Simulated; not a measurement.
Isolated molecules relaxed with PBE0-D4/def2-TZVP; ΔE leaves out vibrations. CBS: MP2 limit from def2 TZ/QZ plus the TZ coupled-cluster correction, frozen cores. DFT in def2-TZVPP. Scalar relativity is left out up to krypton. Each species was taken in one conformer, which may not be the lowest.

Reaction (cleavage of the Si–Zn bond): `[CH3][Zn][SiH2]Cl` + `FCS` → `FCS[SiH2]Cl` + `[CH3][ZnH]`

```tsv
level	ΔE (eV)
PBE-D4	-0.34
CCSD/def2-TZVPP	-0.37
CCSD(T)/def2-TZVPP	-0.39
HF/CBS(def2)	-0.34
```

(1) What does CCSD(T)/CBS give? (Best estimate.)

Largest T1 diagnostic among the species: 0.014.

Results:

(1) The program gave: -0.38 eV. The listed levels differ from it by 0.04, 0.01, -0.01, 0.04 eV.

The D4 term adds −0.09 eV with B3LYP and −0.05 eV with PBE0; it sums over pairs of atoms, weighted by their polarisabilities, and B3LYP, whose exchange is more repulsive, gets the larger term. In def2-TZVPP, CCSD(T) changes the Hartree–Fock value by −0.05 eV (the triples alone add −0.02 eV) and MP2 changes it by −0.14 eV.

B3LYP here is the variant with VWN-RPA as its local correlation; programs differ in this.

CCSD(T)/CBS has its own doubt, a few kJ/mol, so smaller differences from it don't rank the levels.

Wall times of runs on species here (6 to 9 atoms): PBE-D4/def2-TZVPP single point (4 runs), 0.9 to 3.1 s each; CCSD(T)/def2-TZVPP single point (2 runs), 14 s to 2.3 min each. They ran on 2 to 4 threads of various AMD EPYC and Arm Neoverse processors. The hosts were shared with other jobs. The program was a development build.
